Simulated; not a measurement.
Results of a calculation; reference values are marked as such.
Task: Coulomb parameter of the 3d shell of the nickel ion Ni2+ in the model configuration [Ar] 3d6.5 4p1.5, as a second difference U = [E(n + 1) + E(n - 1) - 2 E(n)] / (1)^2 with all orbitals relaxed. "Bare": the charge of the atom changes with n. "Screened": the 4p shell takes up the change at fixed total charge, which measures U(3d,3d) + U(4p,4p) - 2 U(3d,4p). Level of theory: Dirac Kohn-Sham, PBE, spin-unpolarised, spherical densities, point nucleus; open shells are shared between the two j in proportion to 2j + 1 (a radial shooting solver on a logarithmic mesh with Libxc functionals). Estimate both.

Result: U(bare) = 18.997 eV, U(screened by 4p) = 6.427 eV.

Timing: 5 timed runs behind this took 0.14 to 0.15 s of wall time each (median 0.14 s), on one thread of Arm Neoverse N1. The hosts were shared, so the times are rough.
